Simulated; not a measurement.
C3H8AlF2N (`CC[N](C)[Al]([F])[F]`). The species carries charge 0 and has multiplicity 1. Geometry: relaxed with PBE0-D4/def2-TZVP. It is one conformer, not always the lowest.

```xyz
15

C    -1.866    0.111   -0.539
C    -0.416    0.381   -0.872
N     0.512   -0.035    0.158
C     1.887    0.249   -0.206
Al    0.166   -0.800    1.701
F    -1.329   -1.189    2.256
F     1.436   -1.163    2.680
H    -2.176    0.636    0.367
H    -2.506    0.449   -1.356
H    -2.053   -0.955   -0.388
H    -0.158   -0.125   -1.815
H    -0.281    1.457   -1.063
H     2.169   -0.270   -1.132
H     2.574   -0.070    0.580
H     2.040    1.324   -0.371
```

Q: What is the dipole moment at B3LYP/def2-TZVPP? (Estimate.)

A: Computed: 2.57 D, with components (0.13, 1.12, -2.31) D in this frame, pointing from negative to positive charge.

Q: And with PBE, r2SCAN, ωB97M-V? (Best estimate.)

A: The calculation gave: PBE 2.55 D, r2SCAN 2.55 D, ωB97M-V 2.51 D.

Q: Give the Mulliken charges with B3LYP, ωB97M-V, PBE in def2-TZVPP. (Best estimate.)

A: The calculation gave: 
```csv
atom,B3LYP,ωB97M-V,PBE
C1,-0.26,-0.35,-0.25
C2,-0.01,-0.06,-0.04
N3,-0.22,-0.24,-0.14
C4,-0.18,-0.24,-0.19
Al5,0.74,0.74,0.62
F6,-0.36,-0.35,-0.32
F7,-0.36,-0.35,-0.32
H8,0.08,0.11,0.09
H9,0.09,0.11,0.08
H10,0.08,0.11,0.09
H11,0.06,0.09,0.06
H12,0.06,0.09,0.06
H13,0.08,0.11,0.08
H14,0.10,0.11,0.10
H15,0.08,0.11,0.08
```

B3LYP here is the variant with VWN-RPA as its local correlation; programs differ in this.

Wall times of runs on this molecule (15 atoms): PBE0-D4/def2-TZVPP single point, 4.1 s; B97M-V/def2-TZVPP single point, 9 s; wB97M-V/def2-TZVPP single point, 13 s; PBE0-D4/def2-TZVP relaxation, 40 s; PBE0-D4/def2-TZVP vibrational analysis, 5.2 min. They ran on 4 threads of Intel Xeon Platinum 8488C. The hosts were shared, and the program was a development build.
